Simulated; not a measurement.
All-electron atom: Zn V in [Ar] 3d8. Calculated with a radial shooting solver on a logarithmic mesh with Libxc functionals: scalar-relativistic Kohn-Sham, PBEsol, spin-unpolarised, spherical densities, finite nucleus; Fermi nuclear charge, rms radius 3.9283 fm.

Local quantities along the radius. ELF = 1/(1 + alpha^2) is the electron localisation function; alpha = (tau - tau_W)/tau_unif compares the Pauli kinetic energy density with that of the uniform gas; 4 pi r^2 rho is in e/bohr; r v_xc is r times the local exchange-correlation potential (hartree bohr); -r V(r) is the screened charge that the Kohn-Sham potential presents (atomic units). tau is taken from the large components.

r (bohr),ELF,alpha,4 pi r^2 rho,r v_xc,-r V(r)
0.002688,1.000,0.01808,1.629,-0.09088,29.71
0.003417,1.000,0.01880,2.490,-0.1077,29.62
0.004309,1.000,0.01993,3.712,-0.1278,29.52
0.005477,1.000,0.02170,5.528,-0.1531,29.38
0.006908,0.999,0.02424,7.979,-0.1824,29.21
0.008781,0.999,0.02818,11.39,-0.2181,29.00
0.01107,0.999,0.03401,15.62,-0.2579,28.73
0.01408,0.998,0.04364,20.86,-0.3039,28.39
0.01775,0.997,0.05926,26.37,-0.3517,27.98
0.02257,0.992,0.08833,31.72,-0.4019,27.46
0.02846,0.980,0.1429,35.43,-0.4474,26.85
0.03618,0.936,0.2614,36.62,-0.4860,26.10
0.04563,0.793,0.5105,34.89,-0.5109,25.24
0.05801,0.496,1.008,31.44,-0.5244,24.19
0.07316,0.301,1.524,29.31,-0.5386,23.02
0.093,0.341,1.391,31.24,-0.5987,21.67
0.1173,0.571,0.8668,36.86,-0.7092,20.23
0.1491,0.768,0.5498,41.77,-0.8150,18.59
0.188,0.801,0.4981,39.89,-0.8679,16.87
0.239,0.621,0.7813,30.60,-0.8491,15.02
0.3039,0.259,1.690,21.29,-0.7834,13.08
0.3832,0.259,1.692,19.45,-0.8368,11.26
0.4872,0.593,0.8276,22.98,-1.001,9.460
0.6144,0.765,0.5547,23.69,-1.107,7.843
0.781,0.753,0.5725,18.08,-1.101,6.488
0.985,0.603,0.8110,10.25,-0.9862,5.578
1.252,0.311,1.490,4.210,-0.7861,4.981
1.579,0.090,3.179,1.338,-0.5685,4.620
2.007,0.015,8.013,0.2970,-0.4243,4.434
2.532,0.002,24.07,0.04622,-0.3228,4.324

On this mesh the ELF has minima near r = 0.082, 0.34 bohr, which separate the shells, and maxima near 0.17 (0.80), 0.69 (0.78).

Self-consistent cycle (total energy in hartree, residual of the potential): 1: -1780.796303, 1e+01; 2: -1787.215019, 6e+00; 3: -1789.681494, 6e-01; 4: -1789.740876, 7e-01; 5: -1789.794555, 4e-02; 6: -1789.794827, 2e-03; 7: -1789.794833, 2e-03; 8: -1789.794832, 4e-04; 9: -1789.794833, 2e-04; 10: -1789.794833, 5e-06; 11: -1789.794833, 6e-07; 12: -1789.794833, 2e-07; 13: -1789.794833, 6e-09.

Cost: the calculation behind this took 0.06 s (wall time) on one thread of Arm Neoverse V2. The host was shared with other jobs.
